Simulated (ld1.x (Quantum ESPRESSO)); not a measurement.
# uranium (U): variants of one PAW potential

Base potential:

uranium (U), PAW, made with ld1.x (Quantum ESPRESSO) 7.5 (LDA (PZ), scalar-relativistic). Core [Xe] 4f14, reference 5d10 5f3 6s2 6p6 6d1 7s0.5 7p0 (charge +1.5). Waves: 6s (bound): rcut 1.85, rcutus 2.10 bohr; 7s (bound): rcut 1.85, rcutus 2.10 bohr; 6p (bound): rcut 2.30, rcutus 2.75 bohr; 7p (bound, empty): rcut 2.30, rcutus 2.75 bohr; 5d (bound): rcut 1.25, rcutus 1.70 bohr; 6d (bound): rcut 1.25, rcutus 1.70 bohr; 5f (bound): rcut 1.20, rcutus 1.65 bohr; 5f channel at -0.3 Ry: rcut 1.20, rcutus 1.65 bohr. Local part: all-electron potential smoothed inside 1.25 bohr (lloc = -1). Core correction: Bessel-smoothed model core inside 0.75 bohr. Augmentation charge: BESSEL, radius 0.90 bohr.

All-electron outer shells of the reference configuration (LDA (PZ), scalar-relativistic, ld1.x):

| shell | level (eV) | outermost node (bohr) | outermost maximum (bohr) |
| --- | --- | --- | --- |
| 5s | -319.94 | 0.37 | 0.63 |
| 5p | -216.72 | 0.41 | 0.71 |
| 5d | -108.55 | 0.43 | 0.80 |
| 6s | -57.66 | 0.78 | 1.35 |
| 6p | -32.90 | 0.89 | 1.61 |
| 5f | -12.99 | 0.44 | 1.07 |
| 7s | -12.34 | 1.74 | 3.25 |
| 6d | -11.19 | 1.07 | 2.32 |
| 7p | -7.82 | 2.17 | 4.22 |

Cutoffs, loose and tight: the cutoffs (Ry, on a coarse ladder) from which the occupation-weighted sum of valence levels, in a spherical-Bessel basis at the reference potential, stays within 10 and 1 mRy of its value at 400 Ry. They do not see the model core or the augmentation charge, which bear on the density cutoff. Test errors are all-electron minus pseudo excitation energies from the reference, over the configurations 5d10 5f3 6s2 6p6 6d1 7s2 7p0; 5d10 5f3 6s2 6p6 6d1 7s1 7p0; 5d10 5f3 6s2 6p6 6d1 7s0 7p0; 5d10 5f2 6s2 6p6 6d1 7s2 7p0; 5d10 5f3 6s2 6p6 6d1.5 7s1.5 7p0; 5d10 5f2 6s2 6p6 6d2 7s1 7p0; 5d10 5f3 6s2 6p6 6d2 7s1 7p0 (two spin-polarised tests are not counted in the largest error). A dash means not determined; rows that change the core or the reference have their own tests. The largest error is taken over the tests solved by every variant that gives reliable tests at all: 5d10 5f3 6s2 6p6 6d1 7s0 7p0; 5d10 5f3 6s2 6p6 6d1 7s1 7p0; 5d10 5f3 6s2 6p6 6d1 7s2 7p0.

A true bound ghost makes a file unfit for plane-wave use even where its test errors are small: the radial tests pick states by their node count and pass the ghost by.

Cutoffs are not given where the Bessel-basis levels miss the radial ones by over 6 mRy, ghosts where they miss by over 20 mRy; a channel whose overlap is not positive is not tested.

A file whose overlap is not positive is unfit for use, and its test errors describe a broken file.

| change | outcome | bound ghosts | largest test error (meV) |
| --- | --- | --- | --- |
| base | generated, overlap not positive | s (p not tested, overlap not positive) | +4.0 |
| waves 5d (bound): rcut 1.04, rcutus 1.10 bohr; 6d (bound): rcut 1.04, rcutus 1.10 bohr | failed: new_paw_hamiltonian: negative rho | – | – |
| waves 5d (bound): rcut 1.25, rcutus 1.36 bohr; 6d (bound): rcut 1.25, rcutus 1.36 bohr | generated, overlap not positive | s (p, d not tested, overlap not positive) | +4.4 |
| waves 5d (bound): rcut 1.25, rcutus 1.76 bohr; 6d (bound): rcut 1.25, rcutus 1.76 bohr | failed: run_pseudo: Errors in PS-KS equation | – | – |
| waves 5d (bound): rcut 1.25, rcutus 1.92 bohr; 6d (bound): rcut 1.25, rcutus 1.92 bohr | failed: run_pseudo: Errors in PS-KS equation | – | – |
| waves 5d (bound): rcut 1.25, rcutus 2.28 bohr; 6d (bound): rcut 1.25, rcutus 2.28 bohr | failed: new_paw_hamiltonian: negative rho | – | – |
| waves 5d (bound): rcut 1.25, rcutus 2.46 bohr; 6d (bound): rcut 1.25, rcutus 2.46 bohr | failed: new_paw_hamiltonian: negative rho | – | – |

Reading the sweep of the d radius (base included, trends over the rows without a ghost): Bound ghosts are found at 1.36, 1.7 bohr. Every judged row has one, so this setting neither creates nor removes them. The generation fails at 1.1, 1.76, 1.92, 2.28, 2.46 bohr.

Timing: 7 timed runs behind this (5 unconverged or failed) lasted 0.24 to 6.1 s of wall time each (median 1.1 s), on one thread (processor not recorded).
